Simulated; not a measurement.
`C#[C][In]([CH3])[C]#C` from Hartree–Fock to CCSD(T)

```xyz
11

C    -2.738    0.100   -1.773
C    -1.722    0.069   -1.117
In    0.029   -0.047    0.022
C     0.752   -1.896    0.798
C     1.005    1.774    0.344
C     1.596    2.809    0.550
H    -3.633    0.137   -2.352
H     0.064   -2.262    1.562
H     1.741   -1.771    1.237
H     0.797   -2.639    0.001
H     2.110    3.727    0.727
```

Total charge 0; spin multiplicity 1. Correlated methods include outer-core shells of In, which these sets cover unevenly. In takes the def2 core potential. The structure was optimised at the PBE0-D4/def2-TZVP level. Frozen core, restricted reference.

```csv
basis,HF (Eh),MP2 corr.,CCSD corr.,(T),CCSD(T) total
def2-SVP,-381.17674,-0.72229,-0.76569,-0.03287,-381.97530
def2-TZVPP,-381.40751,-1.05862,-1.07806,-0.05174,-382.53731
def2-QZVPP,-381.41673,-1.29394,–,–,–
```

Wall times of runs on this molecule (11 atoms): PBE0-D4/def2-SVP single point, 1.1 s; CCSD(T)/def2-TZVPP single point, 4.3 min. They ran on 4 threads of AMD EPYC 7B13. The hosts were shared, and the program was a development build.
